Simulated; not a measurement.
# Molecular dynamics of C$_{2}$H$_{11}$BOSi$_{2}$

input.yaml

```yaml
crystal:
  periodic: [false, false, false]
  atoms:
    - { symbol: B, position_ang: [-1.357354, -0.919401, -0.898531] }
    - { symbol: C, position_ang: [-0.4648, -0.285089, 0.175445] }
    - { symbol: C, position_ang: [0.991991, 0.093117, -0.216722] }
    - { symbol: Si, position_ang: [2.111348, -1.408412, -0.329556] }
    - { symbol: Si, position_ang: [-1.419179, 1.313651, 0.58437] }
    - { symbol: O, position_ang: [-0.333518, 2.168326, 1.603974] }
    - { symbol: H, position_ang: [-1.152574, -0.730261, -2.037976] }
    - { symbol: H, position_ang: [-2.315416, -1.523172, -0.591714] }
    - { symbol: H, position_ang: [-0.479547, -0.846782, 1.121024] }
    - { symbol: H, position_ang: [1.400584, 0.803914, 0.515817] }
    - { symbol: H, position_ang: [0.98273, 0.610025, -1.185096] }
    - { symbol: H, position_ang: [2.175644, -2.073193, 0.949682] }
    - { symbol: H, position_ang: [3.445424, -1.020708, -0.721694] }
    - { symbol: H, position_ang: [1.585379, -2.334452, -1.303922] }
    - { symbol: H, position_ang: [-1.730123, 2.072128, -0.612114] }
    - { symbol: H, position_ang: [-2.668285, 1.012343, 1.256628] }
    - { symbol: H, position_ang: [-0.791306, 3.067565, 1.730784] }
basis:
  gaussian: { orbitals: STO-3G }
hamiltonian:
  xc: pbe0
  dispersion: d4
md:
  timestep: 0.5
  n_steps: 226
  ensemble: nvt_langevin
  temperature: 1000.0
  initial_velocities: maxwell_boltzmann
  seed: 347439
  friction: 0.001
scf:
  lower_state_search: "off"
```

Run as:

```bash
$ dft run input.yaml --threads 1 --pin off --max-ram 2048MiB --backend cpu --events-out ev --progress --plain --runs-dir out
```

It starts from a relaxed structure.

Output, in part (step lines, the closing report, with atoms numbered from 0):

```
md step     0: t =     0.00 fs  T =   941.2 K  F+E_penalty+E_count = -20475.45329342 eV  E_kin = 2.068160 eV  (14 SCF iters)
[... lines left out ...]
Total energy: -20474.52814371 eV, -752.4250311478 hartree
Atom 0 at    -1.192381    -1.206307    -0.826336 Å, force    -0.563822    -1.410145     0.747847 eV/Å
Atom 1 at    -0.320928    -0.410037     0.172859 Å, force    -1.205130     0.567215    -2.512568 eV/Å
Atom 2 at     1.087534     0.022624    -0.295045 Å, force    -0.260086     2.155426    -1.456244 eV/Å
Atom 3 at     2.300041    -1.110645     0.415888 Å, force     4.325828     1.248825    -0.609220 eV/Å
Atom 4 at    -1.392898     1.187999     0.040525 Å, force     1.184802     0.503999     0.809386 eV/Å
Atom 5 at    -0.795369     2.154763     1.346471 Å, force    -1.194028     0.202837    -0.315227 eV/Å
Atom 6 at    -1.164046    -1.245879    -1.994468 Å, force     0.918079     0.842173    -0.164619 eV/Å
Atom 7 at    -2.094569    -1.919979    -0.520733 Å, force     0.339251     0.599545     0.748040 eV/Å
Atom 8 at    -0.401895    -0.625041     1.226507 Å, force     0.093875    -0.624865     0.664231 eV/Å
Atom 9 at     1.351194     1.083748    -0.031475 Å, force    -0.410809    -0.796321    -0.004364 eV/Å
Atom 10 at     1.125743     0.007942    -1.427665 Å, force    -0.004572    -0.170265     1.393796 eV/Å
Atom 11 at     2.272033    -1.241623     1.785367 Å, force    -0.675383    -0.049865     2.047208 eV/Å
Atom 12 at     3.777565    -0.659597     0.238607 Å, force    -2.259539    -0.779787    -0.326746 eV/Å
Atom 13 at     1.970947    -2.320403    -0.143848 Å, force     0.011044    -2.048991    -0.844472 eV/Å
Atom 14 at    -1.307613     1.752432    -1.296375 Å, force     0.080234     0.070841     0.194797 eV/Å
Atom 15 at    -2.731521     0.985242     0.428095 Å, force    -1.039988    -0.122961     0.032355 eV/Å
Atom 16 at     0.204872     2.102781     1.357035 Å, force     0.660246    -0.187662    -0.404202 eV/Å
Dipole moment:     0.237804     0.196249    -0.045875 e Å
```

The steps, from the saved trajectory:

| time (fs) | T (K) | potential energy less start (eV) |
| --- | --- | --- |
| 0.0 | 941 | 0.000 |
| 3.5 | 509 | 0.962 |
| 7.0 | 515 | 0.979 |
| 10.5 | 546 | 0.938 |
| 14.0 | 566 | 0.934 |
| 17.5 | 639 | 0.768 |
| 21.0 | 383 | 1.302 |
| 24.5 | 591 | 0.875 |
| 28.0 | 536 | 1.053 |
| 31.5 | 469 | 1.204 |
| 35.0 | 452 | 1.187 |
| 38.5 | 410 | 1.290 |
| 42.0 | 456 | 1.236 |
| 45.5 | 478 | 1.187 |
| 49.0 | 517 | 1.090 |
| 52.5 | 439 | 1.237 |
| 56.0 | 630 | 0.830 |
| 59.5 | 511 | 1.068 |
| 63.0 | 502 | 1.127 |
| 66.5 | 467 | 1.210 |
| 70.0 | 473 | 1.231 |
| 73.5 | 707 | 0.724 |
| 77.0 | 540 | 1.035 |
| 80.5 | 653 | 0.818 |
| 84.0 | 613 | 0.909 |
| 87.5 | 555 | 1.038 |
| 91.0 | 624 | 0.924 |
| 94.5 | 549 | 1.104 |
| 98.0 | 698 | 0.832 |
| 101.5 | 516 | 1.264 |
| 105.0 | 706 | 0.847 |
| 108.5 | 795 | 0.631 |
| 112.0 | 721 | 0.806 |

The run went to its last step. The mean temperature of the second half is 40 % below the set value. A run of 0.11 ps of so small a system gives no equilibrium averages. Limits of this set-up: minimal basis.

The same pairs are bonded in the first frame and the last. Pairs count as bonded within 1.25 times the sum of covalent radii (0.12 Å more for H–H).

Last frame:

```xyz
17
Properties=species:S:1:pos:R:3
B -1.192 -1.206 -0.826
C -0.321 -0.410 0.173
C 1.087 0.023 -0.295
Si 2.300 -1.111 0.416
Si -1.393 1.188 0.041
O -0.795 2.155 1.347
H -1.164 -1.246 -1.994
H -2.095 -1.920 -0.521
H -0.402 -0.625 1.226
H 1.351 1.084 -0.032
H 1.126 0.008 -1.428
H 2.272 -1.242 1.785
H 3.778 -0.660 0.239
H 1.971 -2.320 -0.144
H -1.308 1.752 -1.296
H -2.732 0.985 0.428
H 0.205 2.103 1.357
```

Time of the run: 31 min on 1 CPU thread of a shared host.
